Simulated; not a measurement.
The structure below was handed to an optimiser as a first guess. [SnH4]+ (intended: bonds Sn1–H2, Sn1–H3, Sn1–H4, Sn1–H5), bond Sn1-H2 stretched by 0.5 A.

```xyz
5

Sn     0.0653    -0.0713     0.0311
H     -1.3386     1.4025    -0.6242
H      0.3114    -1.1585    -1.1688
H     -0.5227    -0.8301     1.3585
H      1.4848     0.6576     0.4032
```
Charge +1, spin multiplicity 2.

**Question.** Does this structure survive relaxation with Hartree-Fock/def2-TZVP with def2 ECPs, unrestricted as run, and what comes out?

**Answer.** After 8 energy evaluations the energy has fallen by 18.7 kcal/mol, but the stretched bond does not recover: Sn1–H2 lengthens further (2.14 → 2.46 Å), leaving a nearly planar SnH3 unit with a loosely bound H atom. The end point (C3v): minimum.

Final geometry:
```xyz
5

Sn     0.3037    -0.3183     0.1415
H     -1.3108     1.3742    -0.6112
H      0.2111    -1.1294    -1.3247
H     -0.6920    -0.7726     1.4137
H      1.4882     0.8463     0.3804
```

Another start of this set ends 27.5 kcal/mol lower at this level (H2Sn + H2, closest contact Sn···H 2.49 Å; C1). At the end point <S²> = 0.75. Spin–orbit coupling is left out, which matters for heavy atoms.
